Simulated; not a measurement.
Reactions of C₂H₈O₃SeZr (`C[O][Zr]([OH])([SeH])[O]C`).

Isolated molecules relaxed with PBE0-D4/def2-TZVP; ΔE leaves out vibrations. CCSD(T)/CBS adds triple-zeta CCSD(T) − MP2 to the extrapolated MP2 energy (def2 sets, frozen cores). This one scheme is used for every species. DFT in def2-TZVPP. def2 core potentials past Kr. For In, Se, Zr outer-core shells are correlated without core-valence functions, which leaves a few kJ/mol of doubt a bond. Scalar relativity is left out up to krypton. Each species was taken in one conformer, which may not be the lowest.

```json
{"reaction": "`C[O][Zr]([OH])([SeH])[O]C` + `CC(C)N` → `C[O][Zr]([OH])([NH]C(C)C)[O]C` + H₂Se", "PBE0-D4 (kJ/mol)": "57", "PBE-D4 (kJ/mol)": "52", "B97M-V (kJ/mol)": "51"}
{"reaction": "`C[O][Zr]([OH])([SeH])[O]C` + tert-butylamine → `C[O][Zr]([OH])([NH]C(C)(C)C)[O]C` + H₂Se", "PBE0-D4 (kJ/mol)": "55", "PBE-D4 (kJ/mol)": "50", "B97M-V (kJ/mol)": "49"}
{"reaction": "`C[O][Zr]([OH])([SeH])[O]C` + H₂Se → `C[O][Zr]([SeH])([SeH])[O]C` + H₂O", "PBE0-D4 (kJ/mol)": "9", "PBE-D4 (kJ/mol)": "11", "B97M-V (kJ/mol)": "22"}
{"reaction": "`C[O][Zr]([OH])([SeH])[O]C` + `CC(C)(C)[NH][In]([F])[F]` → `C[O][Zr]([OH])([NH]C(C)(C)C)[O]C` + `[F][In]([F])[SeH]`", "PBE0-D4 (kJ/mol)": "-49", "PBE-D4 (kJ/mol)": "-47", "B97M-V (kJ/mol)": "-48"}
```

(1) Give the CCSD(T)/CBS values in the same order. (Estimate.)

Largest T1 diagnostic: 0.015, for `C[O][Zr]([OH])([SeH])[O]C`.

## Answers

(1) Computed: 53, 50, 9, -41 kJ/mol.

Wall times of runs on species here (3 to 28 atoms): PBE-D4/def2-TZVPP single point (10 runs), 0.25 to 13 s each on 2 to 10 threads, plus one NVIDIA H100 GPU for 5 of the runs; PBE0-D4/def2-TZVP vibrational analysis (6 runs), 0.8 s to 5.1 min each on 2 to 4 threads, plus one NVIDIA H100 GPU for one of the runs. They ran on AMD EPYC 7R13 or Arm Neoverse V2 (where recorded). Some hosts and some GPUs were shared with other jobs. The program was a development build.
